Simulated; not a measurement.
C4H10Si can be A, `C[Si]C(C)C`, or B, `C/C=C(\C)[SiH3]`.

Computed with an electronic-structure code on PBE0-D4/def2-TZVP structures; ΔE is electronic, products minus reactants. CCSD(T)/CBS is the MP2 limit (def2-TZVPP, def2-QZVPP) plus CCSD(T) − MP2 in def2-TZVPP, frozen cores. DFT in def2-TZVPP. Each species was taken in one conformer, which may not be the lowest.

Problem. Which is lower in electronic energy at CCSD(T)/CBS, and by how much? (An estimate is asked.)

Solution. The calculation gave: B, by 71.9 kJ/mol.

Problem. Give E(B) − E(A) in kJ/mol with MP2/def2-TZVPP, HF/def2-TZVPP, r2SCAN-D4, PBE0-D4, PBE-D4, CCSD(T)/def2-TZVPP, CCSD(T)/def2-SVP. (Estimate.)

Solution. Computed: MP2/def2-TZVPP -75.7, HF/def2-TZVPP -98.5, r2SCAN-D4 -81.1, PBE0-D4 -69.4, PBE-D4 -68.2, CCSD(T)/def2-TZVPP -71.1, CCSD(T)/def2-SVP -77.2. None reverses the order clearly.

Problem. Does the order hold for the free energy at 298.15 K (harmonic terms from PBE0-D4)? (Estimate.)

Solution. The program gave: Yes: G(B) − G(A) = -85.7 kJ/mol, for one conformer each.

Largest T1 diagnostic: 0.011.

At CCSD(T), def2-SVP lies −5.3 kJ/mol from the extrapolated value and def2-TZVPP +0.7 kJ/mol. From r2SCAN to r2SCAN0 (25 % exact exchange), in def2-TZVPP and without D4, E(B) − E(A) moves by +3.4 kJ/mol.

Wall-clock times of runs on species here (15 atoms): PBE-D4/def2-TZVPP single point (2 runs), 2 to 3.8 s each; CCSD(T)/def2-TZVPP single point (2 runs), 4.5 to 18 min each. They ran on 4 threads of Arm Neoverse V1 or Intel Xeon Platinum 8488C. The hosts were shared, so the times are rough. The program was a development build.
